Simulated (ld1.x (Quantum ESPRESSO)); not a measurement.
Scattering properties, TM potential for Pa (Z = 91)

- Element: Pa (Z = 91)
- Generator: ld1.x (Quantum ESPRESSO) 7.5
- Type: norm-conserving Troullier–Martins (Kleinman–Bylander form)
- Functional: LDA (PZ)
- Relativity: scalar-relativistic
- Frozen core: [Xe] 4f14 5d10
- Valence charge: 13
- Reference configuration: 5f2 6s2 6p6 6d1 7s2 7p0
- Partial waves: 6s (bound): rc 1.65 bohr; 6p (bound): rc 1.75 bohr; 6d (bound): rc 4.15 bohr; 5f (bound): rc 1.10 bohr
- Local potential: all-electron potential smoothed inside 2.25 bohr (lloc = -1)
- Core correction: Bessel-smoothed model core inside 0.95 bohr

Occupied shells without a wave of their own: 7s. They enter only through the test configuration that unscreens the potential, and ld1.x also counts them in the model core charge.

The phase is arctan(r·u′/u) with u = r·R(r), unwrapped; energies in Ry, scanned from -5 to 5 Ry. A pole is an energy at which the radial function vanishes at the test radius. The pseudo phase is shifted by a multiple of π to meet the all-electron one at the reference energy, and phase errors are pseudo minus all-electron; the curves can meet again beyond the range given. Levels narrower than the energy grid can be missing from the lists of poles.

```json
{"channel": "s", "radius (bohr)": "4.52", "reference energy (Ry)": "-3.37", "poles, all-electron": "0.18, 3.18", "poles, pseudo": "0.20, 3.29", "unbroken range about the reference energy with phases within 0.05 rad": "below -0.5", "phase error 1 Ry above the reference energy (rad)": "+0.000"}
{"channel": "p", "radius (bohr)": "4.52", "reference energy (Ry)": "-1.66", "poles, all-electron": "-1.64, 0.94, 4.25", "poles, pseudo": "-1.64, 0.92, 4.03", "unbroken range about the reference energy with phases within 0.05 rad": "below 2.0", "phase error 1 Ry above the reference energy (rad)": "-0.000"}
{"channel": "d", "radius (bohr)": "4.52", "reference energy (Ry)": "-0.18", "poles, all-electron": "0.01, 2.24", "poles, pseudo": "0.01, 2.17, 4.99", "unbroken range about the reference energy with phases within 0.05 rad": "below 0.9", "phase error 1 Ry above the reference energy (rad)": "-0.027"}
{"channel": "f", "radius (bohr)": "4.52", "reference energy (Ry)": "-0.18", "poles, all-electron": "-0.16, 1.58, 4.31", "poles, pseudo": "-0.16, 1.60, 4.49", "unbroken range about the reference energy with phases within 0.05 rad": "below 2.4", "phase error 1 Ry above the reference energy (rad)": "+0.021"}
```

ld1.x takes every shell without a wave as core, so the model core holds the 7s electrons as well and exchange and correlation see them twice. This cancels in the reference configuration, but the file is broken for other ones, and its errors say nothing about a proper core correction.

Phases in the p channel:

| E (Ry) | all-electron | pseudo |
| --- | --- | --- |
| -5.00 | 1.468 | 1.468 |
| -4.74 | 1.465 | 1.465 |
| -4.48 | 1.462 | 1.462 |
| -4.22 | 1.458 | 1.458 |
| -3.96 | 1.454 | 1.454 |
| -3.70 | 1.450 | 1.450 |
| -3.44 | 1.445 | 1.445 |
| -3.18 | 1.439 | 1.439 |
| -2.92 | 1.432 | 1.432 |
| -2.66 | 1.424 | 1.424 |
| -2.40 | 1.415 | 1.415 |
| -2.14 | 1.402 | 1.402 |
| -1.88 | 1.380 | 1.380 |
| -1.62 | -1.682 | -1.682 |
| -1.36 | -1.771 | -1.771 |
| -1.10 | -1.806 | -1.806 |
| -0.84 | -1.854 | -1.854 |
| -0.58 | -1.937 | -1.938 |
| -0.32 | -2.128 | -2.130 |
| -0.06 | -2.854 | -2.871 |
| 0.20 | -4.163 | -4.176 |
| 0.46 | -4.521 | -4.527 |
| 0.72 | -4.650 | -4.654 |
| 0.98 | -4.723 | -4.727 |
| 1.24 | -4.779 | -4.785 |
| 1.50 | -4.836 | -4.845 |
| 1.76 | -4.912 | -4.931 |
| 2.02 | -5.055 | -5.110 |
| 2.28 | -5.518 | -5.831 |
| 2.54 | -7.008 | -7.261 |
| 2.80 | -7.527 | -7.596 |
| 3.06 | -7.675 | -7.710 |
| 3.32 | -7.745 | -7.768 |
| 3.58 | -7.787 | -7.807 |
| 3.84 | -7.817 | -7.836 |
| 4.10 | -7.842 | -7.861 |
| 4.36 | -7.863 | -7.885 |
| 4.62 | -7.883 | -7.912 |
| 4.88 | -7.904 | -7.945 |

Time and hardware: the run behind this needed 4.9 s on one thread (processor not recorded).
